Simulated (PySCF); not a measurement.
C3H2BrF, SMILES C(Br)(F)=C=C. Atoms are numbered in the order given.

```xyz
7

C     -0.8173     2.7734     0.0000
C     -0.1385     1.6562     0.0000
C      0.5179     0.5271     0.0000
F      1.8385     0.4339     0.0000
Br    -0.3341    -1.1477     0.0000
H     -1.1130     3.2621    -0.9361
H     -1.1130     3.2621     0.9361
```
Charge 0, spin multiplicity 1.

Coordinates come from a PBE0-D3(BJ)/def2-SVP optimisation.

Computed with CAM-B3LYP/def2-TZVP (PySCF).

ESP charges are fitted to the potential on shells at 1.4 to 2.0 van der Waals radii. Atomic charges (e):

```json
[
 {"atom": "C1", "ESP fit": "-0.49", "Mulliken": "-0.24", "meta-Löwdin": "-0.23", "IAO": "-0.29"},
 {"atom": "C2", "ESP fit": "0.10", "Mulliken": "0.05", "meta-Löwdin": "-0.04", "IAO": "-0.04"},
 {"atom": "C3", "ESP fit": "0.05", "Mulliken": "0.04", "meta-Löwdin": "0.21", "IAO": "0.18"},
 {"atom": "F4", "ESP fit": "-0.09", "Mulliken": "-0.16", "meta-Löwdin": "-0.24", "IAO": "-0.25"},
 {"atom": "Br5", "ESP fit": "-0.03", "Mulliken": "0.00", "meta-Löwdin": "0.01", "IAO": "0.05"},
 {"atom": "H6", "ESP fit": "0.23", "Mulliken": "0.16", "meta-Löwdin": "0.15", "IAO": "0.17"},
 {"atom": "H7", "ESP fit": "0.23", "Mulliken": "0.16", "meta-Löwdin": "0.15", "IAO": "0.17"}
]
```

Task: Give the Mayer and Wiberg (Löwdin basis) orders of the bonds. (The exact figures need the calculation; the answer reports its results.)

Result: 
```tsv
bond	Mayer	Wiberg
C1–C2	1.94	2.17
C2–C3	1.77	2.02
C3–F4	1.10	1.78
C3–Br5	1.24	1.62
C1–H6	0.94	0.87
C1–H7	0.94	0.87
```
